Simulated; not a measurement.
`FCC(F)CF` + `O[SiH3]` → `FCO[SiH3]` + `FCCF`  (substitution at a C–C bond)

Gas-phase electronic energies from the program, PBE0-D4/def2-TZVP geometries. CCSD(T)/CBS adds triple-zeta CCSD(T) − MP2 to the extrapolated MP2 energy (def2 sets, frozen cores). Functionals use def2-TZVPP. Each species was taken in one conformer, which may not be the lowest.

| level | ΔE (eV) |
| --- | --- |
| PBE | 0.22 |
| LC-ωPBE | 0.26 |
| HF/def2-SVP | 0.07 |
| MP2/CBS(def2) | 0.32 |

Question: What does CCSD(T)/CBS give? (Estimate.)

Answer: Computed: +0.30 eV. The listed levels differ from it by -0.08, -0.04, -0.23, 0.02 eV.

Largest T1 diagnostic among the species: 0.012.

In def2-TZVPP, CCSD(T) changes the Hartree–Fock value by +0.11 eV (the triples alone add +0.00 eV) and MP2 changes it by +0.14 eV. From BLYP to BHLYP (50 % exact exchange), in def2-TZVPP and without D4, ΔE moves by +0.04 eV.

CCSD(T)/CBS has its own doubt, a few kJ/mol and more with outer-core shells, so smaller differences from it don't rank the levels.

Wall-clock times of runs on species here: PBE0-D4/def2-TZVP vibrational analysis (4 runs), 22 s to 2.3 min each. They ran on 2 to 4 threads of Arm Neoverse V1 or Arm Neoverse V2 (where recorded). Some shared hosts; development build.
